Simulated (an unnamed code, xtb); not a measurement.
GFN2-xTB against B3LYP (VWN5)-D3(BJ) for [B5]+, multiplicity 1. Each level is taken at its own relaxed geometries (xtb for GFN2-xTB; the unnamed code for the rest; where no basis is named, def2-TZVP; DFT functionals carry a dispersion term only where D3 is named).

The structure compared is the lowest at B3LYP (VWN5)-D3(BJ) among those that both levels reach and that pass the checks made (modes over 15 cm⁻¹, clear bonding, no singlet with degenerate open orbitals and, where defined, T1 under 0.022 for singlets or 0.03 for open shells and <S²> within 0.1 of the pure value). Its geometry at B3LYP (VWN5)-D3(BJ):

```xyz
5

B      1.3182     0.0000     0.0000
B      0.4073     1.2537     0.0000
B     -1.0665     0.7748     0.0000
B     -1.0665    -0.7748     0.0000
B      0.4073    -1.2537     0.0000
```
Charge +1, spin multiplicity 1.

```json
[
 {"quantity": "three-dimensional, 9 bonds (2 B with 3 neighbours, 3 B with 4 neighbours) (D3h) above B1=B[B+]B=B1 (D5h) (kcal/mol)", "GFN2-xTB": "58.5", "B3LYP (VWN5)-D3(BJ)": "52.4", "GFN2-xTB − B3LYP (VWN5)-D3(BJ)": "+6.1"},
 {"quantity": "mean B–B bond (Å)", "GFN2-xTB": "1.527", "B3LYP (VWN5)-D3(BJ)": "1.550", "GFN2-xTB − B3LYP (VWN5)-D3(BJ)": "-0.022"},
 {"quantity": "highest mode (cm⁻¹)", "GFN2-xTB": "1384", "B3LYP (VWN5)-D3(BJ)": "1397", "GFN2-xTB − B3LYP (VWN5)-D3(BJ)": "-13"},
 {"quantity": "harmonic zero-point energy (kcal/mol)", "GFN2-xTB": "9.85", "B3LYP (VWN5)-D3(BJ)": "9.59", "GFN2-xTB − B3LYP (VWN5)-D3(BJ)": "+0.26"}
]
```

Energy differences are electronic, without zero-point terms. The ab initio and DFT runs are restricted. Only some starts were tried; other isomers or loose complexes may lie lower. These singlets are restricted; the higher structures may have open shells. Modes are matched by rank, not by symmetry. 

B3LYP (VWN5)-D3(BJ) is itself an approximate functional, so these are differences between two approximations. Differences are taken before rounding.
The multiplicity was held at 1; other spin states were not compared, and one may lie lower.
Bonds are judged by distance (1.2 times the sum of covalent radii, 1.32 for bridging hydrogen, 1.5 where pieces are held stiffly; atoms across a flat four-ring of two O, N, S or halogen bridges, and doubly bridged s-block atoms, are not joined).
